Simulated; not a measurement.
The gradient vanishes at this geometry of [diboron tetrachloride]+.

```xyz
6

Cl    -1.6859     1.5455     0.0000
B     -1.0017     0.0000    -0.0001
Cl    -1.6859    -1.5455     0.0000
B      1.0017     0.0000    -0.0001
Cl     1.6859    -1.5455     0.0000
Cl     1.6859     1.5455     0.0000
```
Charge +1, spin multiplicity 2.

Question: Minimum or saddle, according to PBE/def2-TZVP, unrestricted?

Answer: First-order saddle, 45i cm⁻¹. Harmonic wavenumbers (cm⁻¹): 45i, 136, 145, 177, 271, 286, 332, 437, 679, 687, 1085, 1123. The lowest imaginary mode moves mainly Cl1, Cl3, Cl6, Cl5. Stepping along it and relaxing lowers the energy by 7.77 kcal/mol: the bonds are kept (that point against this one: B–B 1.85 against 2.00 Å; Cl–B–B–Cl torsions 90° against 0/180°), and the point group is then D2d (minimum). At the final point <S²> = 0.75.
